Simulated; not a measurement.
# What each rung costs, and what it gives

Saddle point of CH$_{4}$BFOS, closed shell (CH₄BFOS ([CH3][O][B]([F])[SH]) → CH₄O ([CH3][OH]) + BSF (still joined by a long B–O bond); bonds formed: O2–H5; bonds broken: S4–H5; bonds weakened to dative contacts: B1–O2), PBE0-D4/def2-TZVP structure:

| atom | x (Å) | y (Å) | z (Å) |
| --- | --- | --- | --- |
| B1 | -1.2251 | 0.6168 | 0.1058 |
| O2 | -0.1849 | -0.2418 | -0.5281 |
| C3 | 0.9574 | -0.7132 | 0.2031 |
| S4 | -1.3515 | 1.9908 | -0.9364 |
| H5 | -0.1622 | 0.6907 | -1.2173 |
| F6 | -1.7283 | 0.1606 | 1.2329 |
| H7 | 1.5707 | 0.1325 | 0.5207 |
| H8 | 1.5240 | -1.3710 | -0.4520 |
| H9 | 0.6000 | -1.2652 | 1.0711 |

Barriers are electronic and count from the start structure reached by relaxing down the imaginary mode.

Program: an electronic-structure code. Basis: as named in each row. Cores are frozen in the correlated methods. B3LYP uses VWN-RPA correlation. Extrapolation: Hartree–Fock as exp(−7.88 √X), correlation as X^−2.97.

Times are rough, for one single point on 4 threads of a shared host (Arm Neoverse V1).

The estimate by CCSD(T) at an estimated basis limit (MP2 extrapolated from triple and quadruple zeta, plus CCSD(T) − MP2 in triple zeta) is 1.959 eV.

| method | basis | time (s) | barrier (eV) | method less estimate |
| --- | --- | --- | --- | --- |
| HF | STO-3G | under 1 | 3.361 | 1.402 |
| PBE-D4 | STO-3G | under 1 | 1.821 | -0.138 |
| SPW92 | def2-SVP | under 1 | 1.533 | -0.426 |
| B3LYP-D4 | 6-31G | under 1 | 1.812 | -0.147 |
| PBE-D4 | def2-SVP | under 1 | 1.689 | -0.270 |
| PBE0-D4 | def2-SVP | under 1 | 1.873 | -0.086 |
| SPW92 | def2-TZVPP | 1 | 1.556 | -0.403 |
| BLYP-D4 | def2-TZVPP | 2 | 1.834 | -0.125 |
| PBE-D4 | def2-TZVPP | 2 | 1.700 | -0.259 |
| B3LYP-D4 | def2-TZVPP | 2 | 1.960 | 0.001 |
| BHLYP-D4 | def2-TZVPP | 2 | 2.163 | 0.204 |
| PBE0-D4 | def2-TZVPP | 2 | 1.867 | -0.092 |
| CAM-B3LYP-D4 | def2-TZVPP | 2 | 2.027 | 0.068 |
| wB97M-V | def2-SVP | 4 | 1.953 | -0.006 |
| CCSD(T) | def2-SVP | 4 | 2.089 | 0.130 |
| r2SCAN-D4 | def2-TZVPP | 4 | 1.829 | -0.130 |
| r2SCAN0-D4 | def2-TZVPP | 4 | 1.938 | -0.021 |
| RPA on PBE | def2-TZVPP | 4 | 1.979 | 0.020 |
| B2PLYP | def2-TZVPP | 4 | 1.963 | 0.004 |
| PBE-QIDH | def2-TZVPP | 4 | 1.949 | -0.010 |
| wB97X-V | def2-TZVPP | 6 | 2.022 | 0.063 |
| wB97M-V | def2-TZVPP | 7 | 1.959 | 0.000 |
| B97M-V | def2-TZVPP | 8 | 1.952 | -0.007 |
| MP2 | def2-QZVPP | 16 | 1.868 | -0.091 |
| CCSD(T) | def2-TZVPP | 100 | 1.982 | 0.023 |

All methods are single points on the PBE0-D4 structures.

The T1 diagnostic stays at or below 0.015.

Labels in which every atom is bracketed show which atoms are joined, not bond orders.
